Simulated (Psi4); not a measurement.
FGe, charge +1, singlet, at a GFN2-xTB geometry (a state made from the parent by changing its charge); HF/def2-SVPD in Psi4 1.11.

Here is a job for Psi4.
```
memory 2 GB

molecule {
1 1
  F    -0.00000000   -0.00000000   -1.32970099
  Ge    0.00000000    0.00000000    0.37397840
}

set basis def2-svpd
set scf_type pk
set puream true
set d_convergence 1e-8

energy('scf')
print_variables()
```

It wrote (shortened):

```
   => Loading Basis Set <=

    Name: DEF2-SVPD
    Role: ORBITAL
    Keyword: BASIS

         ---------------------------------------------------------
                                   SCF
               by Justin Turney, Rob Parrish, Andy Simmonett
                          and Daniel G. A. Smith
                              RHF Reference
         ---------------------------------------------------------

  ==> Geometry <==

    Molecular point group: c2v
    Full point group: C_inf_v

    Geometry (in Angstrom), charge = 1, multiplicity = 1:

       Center              X                  Y                   Z               Mass
    ------------   -----------------  -----------------  -----------------  -----------------
         F            0.000000000000     0.000000000000    -1.355343898282    18.998403162730
         GE           0.000000000000     0.000000000000     0.348335491718    73.921177761000

  Running in c2v symmetry.

  Rotational constants: A = ************  B =      0.38427  C =      0.38427 [cm^-1]
  Rotational constants: A = ************  B =  11520.27179  C =  11520.27179 [MHz]
  Nuclear repulsion =   89.455232931449629

  Charge       = 1
  Multiplicity = 1
  Electrons    = 40
  Nalpha       = 20
  Nbeta        = 20

  ==> Algorithm <==

  SCF Algorithm Type is PK.
  DIIS enabled.
  MOM disabled.
  Fractional occupation disabled.
  Guess Type is SAD.
  Energy threshold   = 1.00e-06
  Density threshold  = 1.00e-08
  Integral threshold = 1.00e-12

  ==> Primary Basis <==

  Basis Set: DEF2-SVPD
    Blend: DEF2-SVPD
    Number of shells: 23
    Number of basis functions: 61
    Number of Cartesian functions: 67
    Spherical Harmonics?: true
    Max angular momentum: 2

  ==> Integral Setup <==

  Using in-core PK algorithm.
   Calculation information:
      Number of atoms:                   2
      Number of AO shells:              23
      Number of primitives:             47
      Number of atomic orbitals:        67
      Number of basis functions:        61

      Integral cutoff                 1.00e-12
      Number of threads:                 1

  Performing in-core PK
  Using 3577772 doubles for integral storage.
  We computed 37387 shell quartets total.
  Whereas there are 38226 unique shell quartets.

  ==> DiskJK: Disk-Based J/K Matrices <==

    J tasked:                  Yes
    K tasked:                  Yes
    wK tasked:                  No
    Schwarz Cutoff:          1E-12

[...]
   @RHF iter   3: -2174.19986025477374   -2.49222e-01   5.52713e-03 ADIIS/DIIS
   @RHF iter   4: -2174.20654334002711   -6.68309e-03   8.18292e-04 ADIIS/DIIS
   @RHF iter   5: -2174.20680987142850   -2.66531e-04   7.37697e-05 DIIS
   @RHF iter   6: -2174.20681568542432   -5.81400e-06   1.53543e-05 DIIS
   @RHF iter   7: -2174.20681614701198   -4.61588e-07   5.32164e-06 DIIS
   @RHF iter   8: -2174.20681619911920   -5.21072e-08   1.07810e-06 DIIS
   @RHF iter   9: -2174.20681620133564   -2.21644e-09   1.48339e-07 DIIS
   @RHF iter  10: -2174.20681620136475   -2.91038e-11   1.46883e-08 DIIS
   @RHF iter  11: -2174.20681620136338    1.36424e-12   2.15188e-09 DIIS
  Energy and wave function converged.

  ==> Post-Iterations <==

    Orbital Energies [Eh]
    ---------------------

    Doubly Occupied:

[...]
    Virtual:

[...]
    Final Occupation by Irrep:
             A1    A2    B1    B2
    DOCC [    11,    1,    4,    4 ]
    NA   [    11,    1,    4,    4 ]
    NB   [    11,    1,    4,    4 ]

  @RHF Final Energy: -2174.20681620136338

   => Energetics <=

    Nuclear Repulsion Energy =             89.4552329314496291
    One-Electron Energy =               -3199.2735582969098687
    Two-Electron Energy =                 935.6115091640969013
    Total Energy =                      -2174.2068162013633810

Computation Completed

Properties will be evaluated at   0.000000,   0.000000,   0.000000 [a0]

Properties computed using the SCF density matrix

 Multipole Moments:

 ------------------------------------------------------------------------------------
     Multipole            Electronic (a.u.)      Nuclear  (a.u.)        Total (a.u.)
 ------------------------------------------------------------------------------------

 L = 1.  Multiply by 2.5417464519 to convert [e a0] to [Debye]
 Dipole X            :          0.0000000            0.0000000            0.0000000
 Dipole Y            :          0.0000000            0.0000000            0.0000000
 Dipole Z            :          3.3037826           -1.9867812            1.3170014
 Magnitude           :                                                    1.3170014

 ------------------------------------------------------------------------------------

  Variable Map:
  ----------------------------------------------------------------------------
[...]
  Array Variable Map:
  ----------------------------------------------------------------------------
[...]
[...]
```
